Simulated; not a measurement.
A set of 12 reactions (ligand exchange), with CCSD(T)/CBS values in kJ/mol:

| reaction | ΔE |
| --- | --- |
| `N/C(O)=[N]\[AlH2]` + `CCO` → `CC[O][AlH2]` + `N=C(N)O` | -29.4 |
| `C=C[O][AlH][SnH3]` + `CCS` → `CC[S][SnH3]` + `C=C[O][AlH2]` | -11.2 |
| `C=C([SiH3])OC` + `CC(=N)O` → `C/C(O)=N\[SiH3]` + `C=COC` | -50.3 |
| `[CH3][AlH][S]CF` + `NBO` → `[CH3][AlH][O]BN` + `FCS` | -27.7 |
| `C[SiH2][CH2][AlH][SH]` + `[NH2][ZnH]` → `C[SiH2][NH][ZnH]` + `[CH3][AlH][SH]` | -55.5 |
| `[OH][Ti]([F])([F])[Br]` + NH₃ → `[NH2][Ti]([OH])([F])[F]` + HBr | 80.0 |
| `[SiH3]BN[SiH3]` + `NCS` → `NCS[SiH3]` + `BN[SiH3]` | -75.7 |
| `CBN[SiH3]` + `BN[SiH2]Cl` → `BN([SiH3])[SiH2]Cl` + `CBN` | -3.6 |
| `FCNC[SiH3]` + `[OH][Sc]([Cl])[Cl]` → `[SiH3][O][Sc]([Cl])[Cl]` + `CNCF` | -124.4 |
| `[F][Hf]([F])([Cl])[c]1ccccc1` + H–F → `[F][Hf]([F])([F])[c]1ccccc1` + HCl | -13.0 |
| `BC(F)OC#C` + `C[SiH2][SiH2]S` → `BS[SiH2][SiH2]C` + `C#COCF` | -108.4 |
| `[SiH3][O][InH][Br]` + `C[N](C)[Y]([OH])[OH]` → `C[N](C)[Y]([OH])[O][SiH3]` + `[OH][InH][Br]` | -6.0 |

Computed with an electronic-structure code on PBE0-D4/def2-TZVP structures; ΔE is electronic, products minus reactants. CBS: MP2 limit from def2 TZ/QZ plus the TZ coupled-cluster correction, frozen cores. This one scheme is used for every species. Double bonds are as drawn, so ΔE can hold a change between cis and trans. DFT in def2-TZVPP. B3LYP here is the variant with VWN-RPA as its local correlation; programs differ in this. def2 core potentials past Kr. For Br, Hf, In, Sc, Sn, Ti, Y outer-core shells are correlated without core-valence functions, which leaves a few kJ/mol of doubt a bond. Scalar relativity is left out up to krypton. Each species was taken in one conformer, which may not be the lowest.

(1) Give the mean, mean absolute and largest difference (level minus CCSD(T)/CBS, kJ/mol) for: PBE0-D4, B3LYP-D4, ωB97X-V, B2PLYP, PBE, HF/def2-TZVPP, MP2/def2-TZVPP, SCS-MP2/def2-TZVPP, CCSD/def2-TZVPP, HF/def2-QZVPP, MP2/def2-QZVPP, SCS-MP2/def2-QZVPP, HF/CBS(def2), CCSD/CBS(def2). (Best estimate.)

The largest T1 diagnostic in the set is 0.024, for `[NH2][Ti]([OH])([F])[F]` (customary mark 0.02).

CCSD(T)/CBS is a level of theory with its own doubt, and the functionals carry their triple-zeta basis error, so these figures describe this set and don't rank the functionals.

## Answers

(1) Computed: 
```tsv
level	mean	mean absolute	largest
PBE0-D4	3.1	4.6	11.0
B3LYP-D4	-1.1	2.5	-9.3
ωB97X-V	0.0	2.7	-11.5
B2PLYP	-1.7	3.7	-9.6
PBE	3.6	6.8	14.8
HF/def2-TZVPP	-5.2	8.1	-19.9
MP2/def2-TZVPP	-1.0	3.0	7.6
SCS-MP2/def2-TZVPP	-2.5	3.0	-5.5
CCSD/def2-TZVPP	-1.0	2.9	-5.2
HF/def2-QZVPP	-6.0	8.9	-22.2
MP2/def2-QZVPP	-1.2	3.5	-9.1
SCS-MP2/def2-QZVPP	-2.6	3.1	-7.4
HF/CBS(def2)	-6.1	9.0	-22.5
CCSD/CBS(def2)	-0.8	1.9	-4.7
```

Wall-clock times of runs on species here (2 to 17 atoms): PBE0-D4/def2-TZVPP single point (48 runs), 0.15 to 5.5 s each on 2 to 4 threads, plus one NVIDIA H100 GPU for 5 of the runs; wB97X-V/def2-TZVPP single point (48 runs), 0.4 to 14 s each on 2 to 4 threads, plus one NVIDIA H100 GPU for 5 of the runs; PBE0-D4/def2-TZVP relaxation (48 runs), 0.65 s to 3.1 min each on 2 to 4 threads, plus one NVIDIA H100 GPU for 5 of the runs; PBE0-D4/def2-TZVP vibrational analysis (36 runs), 1.2 s to 6.8 min each on 2 to 4 threads, plus one NVIDIA H100 GPU for 3 of the runs. They ran on various AMD EPYC, Arm Neoverse and Intel Xeon processors (where recorded). Some hosts and some GPUs were shared with other jobs. The program was a development build.
